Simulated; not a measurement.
Reaction (cleavage of the Si–Si bond): `C[Si](O)(F)[SiH3]` + `NN[SiH3]` → `NN([SiH3])[SiH3]` + `C[SiH](O)F`

Isolated molecules relaxed with PBE0-D4/def2-TZVP; ΔE leaves out vibrations. CCSD(T)/CBS is the MP2 limit (def2-TZVPP, def2-QZVPP) plus CCSD(T) − MP2 in def2-TZVPP, frozen cores. Functionals use def2-TZVPP. Each species was taken in one conformer, which may not be the lowest.

| level | ΔE (eV) |
| --- | --- |
| LDA (SPW92) | -0.47 |
| PBE | -0.43 |

(1) What does CCSD(T)/CBS give? (Best estimate.)

Largest T1 diagnostic among the species: 0.012.

## Answers

(1) Computed: -0.69 eV. The listed levels differ from it by 0.22, 0.26 eV.

From BLYP to BHLYP (50 % exact exchange), in def2-TZVPP and without D4, ΔE moves by −0.13 eV. Leaving LDA and LC-ωPBE aside and taking each functional with its dispersion term where it has one, the values, not all of them listed here, spread over 0.25 eV, from BHLYP-D4 to PBE-D4. LDA lies −0.04 eV from PBE without D4.

CCSD(T)/CBS has its own doubt, a few kJ/mol and more with outer-core shells, so smaller differences from it don't rank the levels.

Wall-clock times of runs on species here (9 to 12 atoms): LC-wPBE/def2-TZVPP single point (3 runs), 1.3 to 3 s each; PBE0-D4/def2-TZVP vibrational analysis (4 runs), 46 s to 2.9 min each. They ran on 2 to 4 threads of Arm Neoverse V1 or Intel Xeon Platinum 8581C (where recorded). Some hosts were shared with other jobs. The program was a development build.
